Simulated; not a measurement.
A search over several starts for the lowest SCF solution of Co(OMe)2 (C2H6CoO2) at the given spin, in a small basis.

```yaml
crystal:
  periodic: [false, false, false]
  atoms:
    - {symbol: Co, position_ang: [0.038948, -0.005302, -0.004732]}
    - {symbol: O, position_ang: [0.091329, -0.888058, 1.452310]}
    - {symbol: C, position_ang: [0.099460, -1.593102, 2.632387]}
    - {symbol: H, position_ang: [-0.751217, -2.302071, 2.688846]}
    - {symbol: H, position_ang: [0.026589, -0.918937, 3.509715]}
    - {symbol: H, position_ang: [1.030905, -2.183968, 2.745506]}
    - {symbol: O, position_ang: [-0.025781, 0.879586, -1.459973]}
    - {symbol: C, position_ang: [-0.109201, 1.594371, -2.631238]}
    - {symbol: H, position_ang: [-1.064904, 2.152291, -2.700744]}
    - {symbol: H, position_ang: [-0.048485, 0.930791, -3.517505]}
    - {symbol: H, position_ang: [0.712357, 2.334390, -2.714581]}
basis:
  gaussian: {orbitals: def2-SVP, initial_orbitals: start.molden}
magnetization: {spin_polarized: true, initial_magnetization: 3}
hamiltonian: {xc: pbe, dispersion: d4}
output: {orbitals: {seedname: orbitals}}
```

The file start.molden holds the orbitals of an earlier run on this structure, at another level or in another basis.

```sh
$ dft run in.yaml --threads 4 --pin off --events-out ev --progress --plain --max-ram 8704MiB
```

Shortened log:

```
Functional definition: PBE
1336 factors; their error is unknown
mean field evaluation 1: about -43869.8231 eV, gradient 4.3e0 eV
mean field evaluation 2: about -43869.9415 eV, gradient 1.7e-1 eV
mean field evaluation 4: about -43869.8922 eV, gradient 1.3e-3 eV
mean field evaluation 8: about -43869.8922 eV, gradient 1.1e-5 eV
mean field evaluation 16: about -43868.7219 eV, gradient 1.9e1 eV
mean field evaluation 32: about -43869.8922 eV, gradient 4.9e-5 eV
mean field evaluation 64: about -43869.8922 eV, gradient 9.8e-5 eV
mean field evaluation 96: about -43869.1371 eV, gradient 6.7e0 eV
mean field evaluation 128: about -43869.6682 eV, gradient 2.2e0 eV
mean field -43869.89218149 eV, -1612.1888015886 hartree, gradient 8.1e-6 eV, S^2 3.763620; 11 other end points of the search recorded, 0 dependent functions left out
reference -43869.89223275 eV, -1612.1888034725 hartree; 32, 29 occupied and 85, 88 virtual orbitals, 1336 factors
Total energy: -43870.05528320 eV, -1612.1947954660 hartree
```

Run time 34 s (4 threads of AMD EPYC 9R14 on a shared host).
